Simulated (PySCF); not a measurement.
Species: Zr(C5H4NH2)Cl3, C5H6Cl3NZr (singlet state).
Cartesian coordinates in Å at the PBE0-D3(BJ)/def2-SVP level; atoms count from 1:
```xyz
16
C5H6Cl3NZr angstrom
Zr     0.5760    0.0024   -1.3520
C     -0.8946   -0.0107    0.6969
N     -2.2595   -0.0238    0.5632
C     -0.0408   -1.1478    0.7491
C      1.2993   -0.6934    0.8942
C      1.2856    0.7152    0.8928
C     -0.0634    1.1428    0.7481
H     -2.6836    0.8182    0.1937
H     -2.6673   -0.8728    0.1913
H     -0.3670   -2.1854    0.7068
H      2.1829   -1.3269    0.9608
H      2.1565    1.3664    0.9570
H     -0.4092    2.1740    0.7034
Cl     2.8097    0.0016   -2.1097
Cl    -0.4775    1.8656   -2.3648
Cl    -0.4815   -1.8592   -2.3645
```

The closed-shell ground state was solved at several levels (PySCF, density fitting, gas phase). Atoms past krypton carry effective core potentials; spin–orbit coupling is left out.

```json
{"level": "PBE0/pcSseg-1 (def2-TZVP on Zr)", "basis functions": "244", "HOMO (eV)": "-6.93", "LUMO (eV)": "-2.01", "gap (eV)": "4.92", "dipole (D)": "4.57"}
{"level": "KT2/pcSseg-1 (def2-TZVP on Zr)", "basis functions": "244", "HOMO (eV)": "-5.90", "LUMO (eV)": "-2.86", "gap (eV)": "3.04", "dipole (D)": "4.50"}
```

Estimate the row for B3LYP/def2-SVPD, a basis of 283 functions; the other rows only guide the guess.

HOMO -6.70 eV, LUMO -2.20 eV, gap 4.50 eV, dipole 4.40 D.

Over all these levels, which gives the widest orbital gap and which the narrowest?

PBE0/pcSseg-1 (def2-TZVP on Zr) (global hybrid, 25 % exact exchange) has the widest, 4.92 eV, and KT2/pcSseg-1 (def2-TZVP on Zr) (GGA) the narrowest, 3.04 eV. The two share the basis. From the narrowest to the widest the HOMO moves by -1.03 eV and the LUMO by +0.85 eV.

How far do the dipole and the HOMO energy spread over the levels?

The dipole runs from 4.40 to 4.57 D (mean 4.49 D) and the HOMO from -6.93 to -5.90 eV.

Wall times with 16 atoms in the input: KT2/pcSseg-1 Zr:def2-TZVP NMR shielding, 1.7 min; PBE0/pcSseg-1 Zr:def2-TZVP NMR shielding, 1.7 min; TDDFT B3LYP/def2-SVPD, 7.7 min. They ran on one thread of Arm Neoverse V1. The times give a sense of scale, and aren't a controlled comparison. The hosts were shared, so the times are rough.
